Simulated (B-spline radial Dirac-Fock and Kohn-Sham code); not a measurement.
# Scattering functions of Cm¹¹⁺

System: Cm¹¹⁺, configuration 1s2 2s2 2p6 3s2 3p6 3d10 4s2 4p6 4d10 4f14 5s2 5p6 5d10 5f3 6s2 6p2.

Calculated with a B-spline atomic structure program, using relativistic Hartree-Fock (Dirac-Fock) wave functions, averaged over the configuration. f₀ is the Fourier transform of the spherical electron density, S the Waller-Hartree incoherent function, and s = sin θ/λ.

```
s (Å⁻¹)      f₀       S
      0  85.000   0.000
   0.05  84.521   0.467
    0.1  83.125   1.775
   0.15  80.936   3.687
    0.2  78.127   5.919
   0.25  74.901   8.230
    0.3  71.451  10.476
   0.35  67.945  12.601
    0.4  64.508  14.608
   0.45  61.223  16.520
    0.5  58.139  18.366
    0.6  52.621  21.913
    0.7  47.918  25.288
    0.8  43.898  28.476
    0.9  40.429  31.473
      1  37.397  34.277
    1.1  34.707  36.865
    1.2  32.284  39.215
    1.4  28.036  43.225
    1.6  24.423  46.542
    1.8  21.402  49.447
      2  18.968  52.098
    2.5  15.054  57.950
      3  12.884  62.749
    3.5  11.178  66.427
      4   9.562  69.184
      5   6.950  73.051
      6   5.478  75.727
```

f₀ starts at the number of electrons, 85, and has fallen to half at s ≈ 0.84 Å⁻¹. The sum of ⟨r²⟩ over the electrons is 26.22 bohr².
